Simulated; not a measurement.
Values are calculated unless marked as measured or tabulated.
Th2+, 88 electrons, occupied as [Rn] 5f1 6d1.

Level of theory: scalar-relativistic Kohn-Sham, PBEsol, spin-unpolarised, spherical densities, finite nucleus; Fermi nuclear charge, rms radius 5.7848 fm (a radial shooting solver on a logarithmic mesh with Libxc functionals).

Energy parts (eV):
part                       energy
total                  -719094.87
kinetic                 837161.37
electron-nucleus      -1811985.56
Hartree                 267883.55
exchange-correlation    -12154.24

Orbitals (lengths in bohr, moments of r in powers of bohr; r(max) is where P^2 peaks):
orbital  occ.  eigenvalue (eV)    r(max)
1s          2        -109883.2  0.008456
2s          2        -20386.16   0.04998
2p          6        -17076.85   0.04243
3s          2        -5115.717    0.1413
3p          6        -4191.165    0.1434
3d         10        -3358.313    0.1171
4s          2        -1291.948    0.3150
4p          6        -989.4567    0.3356
4d         10        -674.7601    0.3391
4f         14        -337.7143    0.2961
5s          2        -291.1553    0.6599
5p          6        -198.9227    0.7328
5d         10         -99.5430    0.8353
6s          2         -55.9405     1.421
6p          6         -33.9958     1.696
5f          1         -13.7301     1.172
6d          1         -13.7186     2.400

The highest occupied level is 6d at -13.719 eV. Summed over all electrons, <r^2> = 62.79 bohr^2, which gives a Langevin (diamagnetic) susceptibility term of -49.7 x 10^-6 cm^3/mol.

Run time: the calculation behind this needed 0.15 s on one thread (processor not recorded).
